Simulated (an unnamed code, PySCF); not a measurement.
Gas-phase reaction R1 → P1, each structure at its B3LYP-D3(BJ)/def2-TZVP stationary point, reached from a drawn start; harmonic modes at that level show minima.
R1, BFH6OSi (SMILES BO[SiH3].F) (charge 0, multiplicity 1, Z-matrix in Å and degrees):
```
O
B 1 1.3594
H 2 1.1905 1 117.66
H 2 1.1949 3 122.94 1 -180.00
Si 1 1.6851 2 130.91 3 -179.98
H 5 1.4737 1 107.15 2 120.39
H 5 1.4737 6 111.06 1 -116.72
H 5 1.4768 6 111.35 7 -124.73
H 1 1.7345 2 115.74 3 0.06
F 9 0.9403 1 172.27 2 179.75
```
P1, BFH6OSi (SMILES BO.F[SiH3]) (charge 0, multiplicity 1):
```xyz
10

Si    -1.490     0.895     0.803
F     -0.071     0.449     1.446
H     -1.208     1.833    -0.299
H     -2.167    -0.322     0.321
H     -2.262     1.548     1.877
O      1.997    -0.898    -0.026
B      1.414    -0.986    -1.235
H      1.446    -0.460     0.638
H      0.311    -0.546    -1.416
H      2.030    -1.513    -2.110
```

P less R. No zero-point or thermal terms. One arrangement of each flexible species, with no search for the lowest. No counterpoise correction.

Cores are frozen in the correlated methods.

Programs: unnamed code (Gaussian orbitals); PySCF for the D3/D4 terms. No computed number here is a measurement.

```json
[
 {"level": "HF/aug-cc-pV(T+d)Z", "reaction energy (eV)": "-0.434"},
 {"level": "PBE/def2-TZVPPD", "reaction energy (eV)": "-0.376"},
 {"level": "r2SCAN/def2-TZVPPD", "reaction energy (eV)": "-0.396"},
 {"level": "r2SCAN-D3(BJ)/def2-TZVPPD", "reaction energy (eV)": "-0.392"},
 {"level": "wB97X-V/def2-TZVPPD", "reaction energy (eV)": "-0.377"},
 {"level": "B2PLYP-D3(BJ)/def2-TZVPPD", "reaction energy (eV)": "-0.356"},
 {"level": "MP2/aug-cc-pV(D+d)Z", "reaction energy (eV)": "(withheld)"},
 {"level": "CCSD/aug-cc-pV(D+d)Z", "reaction energy (eV)": "(withheld)"},
 {"level": "CCSD/aug-cc-pV(T+d)Z", "reaction energy (eV)": "(withheld)"}
]
```

Task: What belongs in the gaps?

Result: 
- MP2/aug-cc-pV(D+d)Z, reaction energy (eV): -0.346
- CCSD/aug-cc-pV(D+d)Z, reaction energy (eV): -0.389
- CCSD/aug-cc-pV(T+d)Z, reaction energy (eV): -0.359

The unnamed code is a quantum-chemistry and plane-wave program.
